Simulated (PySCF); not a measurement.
The aim was a calculation of singlet silylene (H2Si), singlet, at a GFN2-xTB geometry with MP2/def2-SV(P) run with PySCF.

Input for PySCF:
```python
from pyscf import gto, scf, mp

mol = gto.M(
    atom='''
Si   -0.00666824   -0.00277970    0.12275926
H     0.04556812   -1.09280805   -0.88456070
''',
    basis='def2-sv(p)',
    charge=0,
    spin=0,
    verbose=4,
)

mf = scf.RHF(mol)
mf.kernel()

pt = mp.MP2(mf)
pt.kernel()
print('E(MP2) = %.10f' % pt.e_tot)
```

What the program printed (banner, timings and long lists left out):

```
Traceback (most recent call last):
  File "input.py", line 3, in <module>
  File "site-packages/pyscf/gto/mole.py", line 119, in M
  File "site-packages/pyscf/gto/mole.py", line 2604, in build
  File "site-packages/pyscf/gto/mole.py", line 2392, in nelec
RuntimeError: Electron number 15 and spin 0 are not consistent
Note mol.spin = 2S = Nalpha - Nbeta, not 2S+1
```

**Question.** Why isn't this the intended calculation, and what should change?

**Answer.** The line of atom 2 (H) was lost. The program stops before any SCF cycle: `RuntimeError: Electron number 15 and spin 0 are not consistent`. Mend: put the missing hydrogen line back.
```diff
     atom='''
-Si   -0.00666824   -0.00277970    0.12275926
-H     0.04556812   -1.09280805   -0.88456070
+Si   -0.006668   -0.002780    0.122759
+H     0.047787    1.131724   -0.834069
+H     0.045568   -1.092808   -0.884561
 ''',
```
The mended run converges to -289.99760 Eh.
